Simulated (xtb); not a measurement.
C$_{3}$H$_{9}$ClGe (SMILES [CH3][Ge]([CH3])([CH3])[Cl]), singlet, geometry from GFN2-xTB, atoms displaced at random by about 0.06 Å a coordinate; GFN2-xTB run with xtb.

This input is right and runs as meant.

Here is a job for xtb.
```
$ xtb mol.xyz --gfn 2 --chrg 0 --uhf 0 --ohess --json

# file mol.xyz
14

C     -0.75437583     1.50042554    -1.09960292
Ge     0.02261899    -0.12700756    -0.27098898
C      1.77093848    -0.44148537    -1.05735045
C     -1.30238370    -1.45509191    -0.18472399
Cl     0.36471526     0.45202616     1.77300675
H     -1.04751158     1.38565551    -2.10510310
H     -1.65408780     2.01488562    -0.55611061
H      0.04153807     2.43556101    -1.04355866
H      2.09671271    -1.49959087    -0.54275085
H      1.65540923    -0.91751104    -2.05438401
H      2.41808149     0.14353540    -0.99663012
H     -1.74583961    -1.88239025    -1.18585647
H     -2.36689180    -1.19290871     0.27301232
H     -0.91251874    -2.41893278     0.24021033
```

It converges to -17.52486 Eh.

Edit:
```diff
-$ xtb mol.xyz --gfn 2 --chrg 0 --uhf 0 --ohess --json
+$ xtb mol.xyz --gfn 2 --chrg 0 --uhf 0 --ohess --optimise --json
```

Q: What happens when this is run?

A: An option is misspelt. The program ignores the option; the run is otherwise unchanged.

Edit:
```diff
-$ xtb mol.xyz --gfn 2 --chrg 0 --uhf 0 --ohess --json
+$ xtb mol.xyz --gfn 3 --chrg 0 --uhf 0 --ohess --json
```

Q: What does the program do after this edit?

A: --gfn 3 names no method. The program accepts it and gives the same energy as the correct input, -17.52486 Eh, so here the slip does no harm.

Edit:
```diff
-$ xtb mol.xyz --gfn 2 --chrg 0 --uhf 0 --ohess --json
+$ xtb mol.xyz --gfn 2 --chrg 0 --uhf 0 --ohess --iterations 3 --json
```

Q: What happens when this is run?

A: --iterations 3 is too few SCF cycles. The run doesn't converge: `-1- scf: Self consistent charge iterator did not converge`.
